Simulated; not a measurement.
Reaction (formal exchange of groups at the Se–C bond): `C[Se]CO` + `FBF` → `C[Se]B(F)F` + CH₃OH

Program: an electronic-structure code. Geometries: PBE0-D4/def2-TZVP. ΔE: electronic, gas phase. CCSD(T)/CBS is the MP2 limit (def2-TZVPP, def2-QZVPP) plus CCSD(T) − MP2 in def2-TZVPP, frozen cores. This one scheme is used for every species. DFT in def2-TZVPP. For Se outer-core shells are correlated without core-valence functions, which leaves a few kJ/mol of doubt a bond. Scalar relativity is left out up to krypton. One conformer a species, not always the lowest.

| level | ΔE (kcal/mol) |
| --- | --- |
| r2SCAN-D4 | -19.4 |
| r2SCAN | -19.4 |

Question: What does CCSD(T)/CBS give? (Estimate.)

Answer: the program gave: -18.4 kcal/mol. The listed levels differ from it by -1.0, -1.0 kcal/mol.

Largest T1 diagnostic among the species: 0.013.

From PBE to PBE0 (25 % exact exchange), in def2-TZVPP and without D4, ΔE moves by −0.8 kcal/mol. In def2-TZVPP, CCSD(T) changes the Hartree–Fock value by +1.1 kcal/mol (the triples alone add +0.3 kcal/mol) and MP2 changes it by +1.4 kcal/mol.

CCSD(T)/CBS has its own doubt, a few kJ/mol and more with outer-core shells, so smaller differences from it don't rank the levels.

Wall times of runs on species here (4 to 10 atoms): PBE0-D4/def2-TZVPP single point (4 runs), 0.6 to 2.5 s each; CCSD(T)/def2-TZVPP single point (4 runs), 4.1 s to 2.3 min each. They ran on 2 to 4 threads of Arm Neoverse V1 or Arm Neoverse V2 (where recorded). Some hosts were shared, and the program was a development build.
